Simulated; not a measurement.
Match the barriers

Saddle point of CH8OSSi, closed shell (SiH₄SO ([OH][SiH2][SH]) + CH₄ → CH₆OSi ([CH3][SiH2][OH]) + H₂S; bonds formed: Si1–C7, S2–H6; bonds broken: Si1–S2, H6–C7), PBE0-D4/def2-TZVP structure:

Si1  (-0.308, -0.687, 0.529)
S2  (1.948, 0.069, 1.348)
H3  (0.395, -1.890, 0.063)
H4  (-0.688, -0.121, 1.841)
O5  (-1.802, -1.075, -0.103)
H6  (0.797, 0.613, 0.044)
C7  (-0.053, 0.904, -0.881)
H8  (2.706, -0.549, 0.428)
H9  (-2.556, -0.600, 0.250)
H10  (-0.936, 1.483, -0.617)
H11  (-0.241, 0.248, -1.730)
H12  (0.738, 1.606, -1.171)
(Å)

Basis: def2-TZVPP, with def2-QZVPP for the basis limit; cores frozen in the correlated methods. Extrapolation: Hartree–Fock as exp(−7.88 √X), correlation as X^−2.97. Four methods, as single points on the PBE0-D4 structures, gave these electronic barriers from the start structure: 49.98, 61.95, 68.54, 86.64 kcal/mol.

Task: The methods were, in alphabetical order, CCSD(T), HF, r2SCAN-D4, SPW92. Which gave which? (Judge from chemistry; the calculation decides.)

Result: Computed: SPW92 49.98; r2SCAN-D4 61.95; CCSD(T) 68.54; HF 86.64 kcal/mol. For comparison, CCSD(T) at an estimated basis limit (MP2 extrapolated from triple and quadruple zeta, plus CCSD(T) − MP2 in triple zeta) gives 67.42 kcal/mol.

No T1 diagnostic of these runs exceeds 0.012.

Labels in which every atom is bracketed show which atoms are joined, not bond orders.

For scale, one of the runs: CCSD(T)/def2-TZVPP, 258 basis functions, launched by `dft run in.yaml --threads 4 --pin off --events-out ev --progress --plain --max-ram 9574MiB`. Time: 3.4 min of wall clock on 4 CPU threads of an Intel Xeon; the host was shared. Peak host memory: 5.7 GiB.
